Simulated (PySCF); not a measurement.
Geometries of 2 isomers of C2H9NSeSi, from PySCF, PBE0-D3(BJ)/def2-SVP geometry optimisation, gas phase. One conformer each, no zero-point energy, no frequencies.

Task: Which is lower in electronic energy at this level?
A.
```xyz
14
angstrom
C     -2.203   -0.299    0.346
C     -1.491   -0.126   -0.979
Se     0.197   -1.126   -1.117
Si     1.458    0.221    0.227
N      3.081    0.200   -0.326
H     -2.397   -1.361    0.559
H     -1.607    0.104    1.179
H     -3.169    0.234    0.338
H     -1.270    0.931   -1.190
H     -2.098   -0.507   -1.814
H      1.525   -0.214    1.654
H      0.761    1.550    0.171
H      3.353    0.384   -1.283
H      3.862    0.003    0.285
```
B.
```xyz
14
angstrom
C     -1.554   -0.582    0.766
N     -0.382    0.173    0.402
C     -0.579    1.600    0.341
Si     1.067   -0.567   -0.172
Se     2.887    0.402    0.839
H     -1.954   -0.247    1.741
H     -2.371   -0.481    0.024
H     -1.315   -1.653    0.853
H     -1.252    1.901   -0.487
H     -1.023    1.976    1.281
H      0.384    2.115    0.207
H      1.341   -0.425   -1.639
H      0.948   -2.011    0.180
H      3.559    0.664   -0.441
```

Result: A. That is `CC[Se][SiH2]N`, 9.4 kcal/mol below the other.

```csv
SMILES,atoms numbered as above,E (Eh),relative (kcal/mol),relative (kJ/mol),dipole (D)
CC[Se][SiH2]N,[CH3:1][CH2:2][Se:3][SiH2:4][NH2:5],-2826.43263,0.0,0.0,1.19
CN(C)[SiH2][SeH],[CH3:1][N:2]([CH3:3])[SiH2:4][SeH:5],-2826.41768,9.4,39.3,1.60
```

As drawn, the lower has an N–H bond, which the higher lacks.

Timing: of two timed runs behind this (PBE0-D3(BJ)/def2-SVP geometry optimisation; inputs of 14 atoms), the shorter took 2 min of wall time and the longer 2.3 min, on one thread of AMD EPYC 7R13 or Arm Neoverse V1. The hosts were shared with other jobs, which can slow a run.
